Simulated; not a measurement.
`FC[C@@]1(F)O[C@H]1F` + `[CH3][GeH2][F]` → `[CH3][GeH]([F])[CH2]F` + `F[C@@H]1O[C@H]1F`  (formal exchange of groups at a C–C bond)

Gas-phase electronic energies from the program, PBE0-D4/def2-TZVP geometries. CCSD(T)/CBS adds triple-zeta CCSD(T) − MP2 to the extrapolated MP2 energy (def2 sets, frozen cores). DFT in def2-TZVPP. For Ge outer-core shells are correlated without core-valence functions, which leaves a few kJ/mol of doubt a bond. Scalar relativity is left out up to krypton. One conformer a species, not always the lowest.

Task: Is it downhill or uphill in electronic energy at CCSD(T)/CBS, and by how much? (Estimate.)

Result: The calculation gave: Uphill: ΔE = +1.1 kcal/mol.

Task: What do these levels give: PBE-D4, r2SCAN-D4, ωB97M-V, B2PLYP, r2SCAN, HF/def2-TZVPP, MP2/def2-TZVPP, CCSD/def2-TZVPP, CCSD(T)/def2-TZVPP, HF/def2-QZVPP, MP2/def2-QZVPP, SCS-MP2/def2-QZVPP? (An estimate is asked.)

Result: The calculation gave: PBE-D4 0.4, r2SCAN-D4 1.5, ωB97M-V 1.6, B2PLYP 0.9, r2SCAN 1.5, HF/def2-TZVPP 3.1, MP2/def2-TZVPP 0.9, CCSD/def2-TZVPP 1.3, CCSD(T)/def2-TZVPP 1.3, HF/def2-QZVPP 3.3, MP2/def2-QZVPP 0.9, SCS-MP2/def2-QZVPP 1.1 kcal/mol.

Largest T1 diagnostic among the species: 0.013.

In def2-TZVPP, CCSD(T) changes the Hartree–Fock value by −1.9 kcal/mol (the triples alone add −0.1 kcal/mol) and MP2 changes it by −2.2 kcal/mol. From PBE to PBE0 (25 % exact exchange), in def2-TZVPP and without D4, ΔE moves by +0.9 kcal/mol.

Wall-clock times of runs on species here (7 to 11 atoms): PBE-D4/def2-TZVPP single point (4 runs), 0.8 to 7 s each; B97M-V/def2-TZVPP single point (3 runs), 2.1 to 17 s each; MP2/def2-QZVPP single point (4 runs), 6.5 to 48 s each; CCSD(T)/def2-TZVPP single point (4 runs), 25 s to 7.5 min each. They ran on 2 to 4 threads of various Arm Neoverse and Intel Xeon processors (where recorded). Some hosts were shared, and the program was a development build.
